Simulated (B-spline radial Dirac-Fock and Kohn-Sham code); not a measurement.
# Core and valence levels of Ra⁸⁰⁺

System: Ra⁸⁰⁺, [He] 2s2 2p4; nuclear rms radius 5.7211 fm (A = 226).

Level of theory: Dirac-Fock (average of configuration) total-energy differences with a finite nucleus, the Breit interaction including its frequency dependence, and self-energy and vacuum-polarisation corrections; an atomic code on a B-spline grid. The model has no electron correlation. Energies are counted from the vacuum level.

All terms are in eV, carry their sign (relaxation lowers the binding energy) and add up to the binding energy; ⟨r⟩ is the mean radius of the orbital in the initial state.

```
 subshell  −ε (Koopmans)  relaxation    Gaunt  retardation      QED  binding energy  ⟨r⟩ (bohr)
   K (1s)       113737.3      -20.21  -392.19        25.91  -220.77        113130.1       0.015
  L1 (2s)        27542.6       -2.16   -46.36         3.17   -37.65         27459.6       0.059
L2,3 (2p)        24879.7       -2.60   -57.87        11.28    -4.78         24825.7       0.057
```

For the deepest level, K (1s), the Breit terms make up -0.324 % of the binding energy, QED -0.195 % and orbital relaxation -0.018 %.

Going to the tabulated ground configuration of the next ion removes an electron from L2,3 (2p), computed at 24825.7 eV. NIST lists 23750 ± 150 eV as the ionisation energy of this species (theoretical), -1075.74 eV from the computed value. Where a p, d or f shell is open in either ion the computed value averages over both j values and all terms, while the table refers to the lowest levels; that difference holds spin-orbit splitting (largest in heavy or highly charged ions), term energies where several electrons share open shells, and correlation, and it can reach 10 % or more.
